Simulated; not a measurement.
Gas-phase electronic energies from the program, PBE0-D4/def2-TZVP geometries. CBS: MP2 limit from def2 TZ/QZ plus the TZ coupled-cluster correction, frozen cores. DFT in def2-TZVPP. B3LYP here is the variant with VWN-RPA as its local correlation; programs differ in this. One conformer a species, not always the lowest.

Reaction (ligand exchange at a B–O bond): `BO[SiH](S)Cl` + `N=C(O)Cl` → `BOC(=N)Cl` + `O[SiH](S)Cl`

```json
{"level": "PBE-D4", "ΔE (kJ/mol)": "31.8"}
{"level": "PBE0-D4", "ΔE (kJ/mol)": "33.0"}
{"level": "B3LYP-D4", "ΔE (kJ/mol)": "33.2"}
{"level": "B2PLYP", "ΔE (kJ/mol)": "31.5"}
{"level": "r2SCAN", "ΔE (kJ/mol)": "33.9"}
{"level": "PBE0", "ΔE (kJ/mol)": "32.3"}
{"level": "MP2/def2-TZVPP", "ΔE (kJ/mol)": "30.7"}
{"level": "MP2/def2-QZVPP", "ΔE (kJ/mol)": "30.7"}
```

Question: What does CCSD(T)/CBS give? (Estimate.)

Answer: Computed: +29.1 kJ/mol. The listed levels differ from it by 2.7, 3.9, 4.1, 2.4, 4.8, 3.2, 1.6, 1.6 kJ/mol.

Largest T1 diagnostic among the species: 0.014.

In def2-TZVPP, CCSD(T) changes the Hartree–Fock value by −6.8 kJ/mol (the triples alone add −0.8 kJ/mol) and MP2 changes it by −5.0 kJ/mol.

CCSD(T)/CBS has its own doubt, a few kJ/mol and more with outer-core shells, so smaller differences from it don't rank the levels.

Wall-clock times of runs on species here (6 to 9 atoms): PBE-D4/def2-TZVPP single point (4 runs), 0.95 to 5.5 s each on 2 to 4 threads; PBE0-D4/def2-TZVP vibrational analysis (3 runs), 58 s to 3.9 min each on 2 threads. They ran on various AMD EPYC and Arm Neoverse processors. The hosts were shared with other jobs. The program was a development build.
